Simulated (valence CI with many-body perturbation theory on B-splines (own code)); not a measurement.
The numbers below are computed, except where a source is named.
A CI+MBPT run for Og104+

Level of theory: configuration interaction combined with many-body perturbation theory (CI+MBPT): four valence electrons over a frozen Dirac-Fock core [Ne], a basis of 6 s, 6 p, 5 d, 3 f, 1 g functions for each j, with the one-electron correlation potential Σ1 (second order), the two-electron term Σ2, the three-electron term Σ3, Breit, model QED; selected single and double excitations, second order for the rest, scaled by the run's own slope (own B-spline code, finite nucleus).

Command, and the settings that its task file holds:

```sh
python run_cv.py task.json out
```

```
atom Og  Z=118  mass_number=295  rms_radius_fm=6.1352
core [Ne]
valence 3s2 3p2
avg = 1
basis = S
breit = 1
cap = 10000
capref = 1200
cscale = 1
de = 0.0
dress = 0
eps = 2e-08
extrap = 1
h = 0.27
hh = 0
l2 = 3
lcore = 6
maxit = 60
n2 = 5
natural = 1
nlev = 20
nno = [3, 3, 3, 2, 1]
nroot = 26
nsp = [3, 3, 2, 1, 0]
pt2 = 1
qed = 1
rpa = 1
s1 = 1
s2 = 1
s3 = 1
screen = 0
tol = 2e-05
whole = 1
```

It took 6.5 s on 1 thread of AMD EPYC 9R45 96-Core Processor (Zen 5), on a shared host.

Log. The first blocks belong to the next ion, which gives the ionisation energy. Fields: 2J, parity (1 odd), roots, reference size, generating configurations, candidates as configurations/state functions, variational space P, stored matrix elements, Davidson steps; e2 is the range of second-order energies in hartree. The first line gives the box (bohr), its intervals, the orbitals and the steps of their self-consistent field. Window is the range of levels sought, series limit the energy at which the first omitted orbital would enter, core excitation an estimate of the first excitation out of the core, left out the lowest levels not solved, and shifts from estimates the range by which levels moved from their first estimate, all in cm⁻¹.

```
rmax 0.8 intervals 51 orbitals 36 references ['3s2 3p2', '3s2 3p 3d', '3s 3p3', '3s2 3d2', '3s 3p2 3d'] scf 2 t 0.3
2J=1 par=1 roots 2 ref 37 generators 2 cand 652/939 P 586/869 nnz 0 it 0
2J=1 par=1 roots 2 ref 37 generators 2 cand 96/107 P 615/904 nnz 0 it 0
   second order: generators 5 cand 309/441 e2 -0.00000 -0.00000
reference levels 476, estimated 129, window 69025042 1/cm; series limit 130292445, core excitation 159432046
2J=0 par=0 roots 5 ref 32 generators 7 cand 1471/2553 P 2256/3537 nnz 1e+06 it 4
2J=0 par=0 roots 5 ref 32 generators 10 cand 1379/2465 P 2397/3799 nnz 1.1e+06 it 4
   second order: generators 14 cand 1439/2461 e2 -0.00001 -0.00000
2J=2 par=0 roots 6 ref 57 generators 5 cand 2322/10349 P 1168/3579 nnz 1.4e+06 it 4
2J=2 par=0 roots 6 ref 57 generators 5 cand 2043/9327 P 2088/7272 nnz 5.6e+06 it 6
   second order: generators 11 cand 2258/8764 e2 -0.00002 -0.00000
2J=4 par=0 roots 9 ref 76 generators 10 cand 3024/16539 P 1190/3605 nnz 1.4e+06 it 4
2J=4 par=0 roots 9 ref 76 generators 11 cand 2963/16930 P 2468/9991 nnz 9.6e+06 it 7
   second order: generators 20 cand 2625/14342 e2 -0.00005 -0.00000
2J=4 par=1 roots 7 ref 58 generators 8 cand 2805/13984 P 1136/3579 nnz 1.4e+06 it 4
2J=4 par=1 roots 7 ref 58 generators 10 cand 2957/16821 P 2534/9995 nnz 9e+06 it 5
   second order: generators 17 cand 1559/10405 e2 -0.00002 -0.00000
2J=2 par=1 roots 6 ref 53 generators 8 cand 2765/11655 P 1315/3565 nnz 1.3e+06 it 5
2J=2 par=1 roots 6 ref 53 generators 10 cand 2690/11635 P 2460/7801 nnz 5.4e+06 it 5
   second order: generators 16 cand 1545/7399 e2 -0.00002 -0.00000
2J=6 par=1 roots 4 ref 43 generators 7 cand 2927/16730 P 1127/3556 nnz 1.3e+06 it 4
2J=6 par=1 roots 4 ref 43 generators 9 cand 2855/17274 P 2533/9998 nnz 8.9e+06 it 5
   second order: generators 12 cand 1449/10832 e2 -0.00002 -0.00001
2J=6 par=0 roots 5 ref 52 generators 4 cand 2472/14944 P 951/3566 nnz 1.5e+06 it 5
2J=6 par=0 roots 5 ref 52 generators 4 cand 2221/13929 P 2079/9995 nnz 1e+07 it 6
   second order: generators 12 cand 2538/13376 e2 -0.00016 -0.00002
2J=0 par=1 roots 3 ref 21 generators 5 cand 1447/2459 P 2104/3198 nnz 8.3e+05 it 4
2J=0 par=1 roots 3 ref 21 generators 6 cand 1274/2129 P 2182/3313 nnz 8.8e+05 it 4
   second order: generators 9 cand 1442/2625 e2 -0.00000 -0.00000
2J=8 par=0 roots 2 ref 35 generators 3 cand 2035/12277 P 1131/3543 nnz 1.4e+06 it 4
2J=8 par=0 roots 2 ref 35 generators 4 cand 1975/12599 P 2150/9558 nnz 9.5e+06 it 5
   second order: generators 7 cand 1250/7334 e2 -0.00001 -0.00001
2J=8 par=1 roots 1 ref 23 generators 3 cand 1946/10404 P 948/3529 nnz 1.6e+06 it 4
2J=8 par=1 roots 1 ref 23 generators 3 cand 1693/9396 P 1273/4948 nnz 3.1e+06 it 4
   second order: generators 5 cand 1596/9406 e2 -0.00002 -0.00002
left out: unestimated 100767740, estimated 73244254, shifts from estimates 0 to 148
operators 0.2
```

The Davidson iterations converged.

The last digits are not significant, and no measured levels were compared; by estimate large intervals hold to a few tenths of a per cent, small ones and those within an open d or f shell to about a per cent. The start configuration was taken from a lighter ion of the sequence.

* Valence energy: -3391.423 hartree
* Ionisation energy: 22517 eV
* Reference configurations for the orbitals: 3s2 3p2, 3s2 3p 3d, 3s 3p3, 3s2 3d2, 3s 3p2 3d
* Radial orbitals: 36
* Box radius: 0.8027 bohr
* Largest variational space: 9998
* Lowest levels: (3s^2 3p1/2^2) J=0 0.0, (3s^2 3p1/2 3p3/2) J=1 4073.3, (3s^2 3p1/2 3p3/2) J=2 4085.8, (3s 3p1/2^2 3p3/2) J=2 4400.5, (3s 3p1/2^2 3p3/2) J=1 4443.8, (3s^2 3p1/2 3d3/2) J=2 4470.5, (3s^2 3p1/2 3d3/2) J=1 4568.1, (3s 3p1/2^2 3d3/2) J=1 4808.9, (3s 3p1/2^2 3d3/2) J=2 4824.3, (3s^2 3p1/2 3d5/2) J=2 5200.1, (3s^2 3p1/2 3d5/2) J=3 5205.8, (3s 3p1/2^2 3d5/2) J=3 5528.5, (3s 3p1/2^2 3d5/2) J=2 5558.4, (3s^2 3p3/2^2) J=2 8182.3 eV

Levels are named by their leading jj configuration (3d3/2^4 stands for four electrons in 3d with j = 3/2), which in mixed levels can hold well under half, so a name can repeat and another be missing.
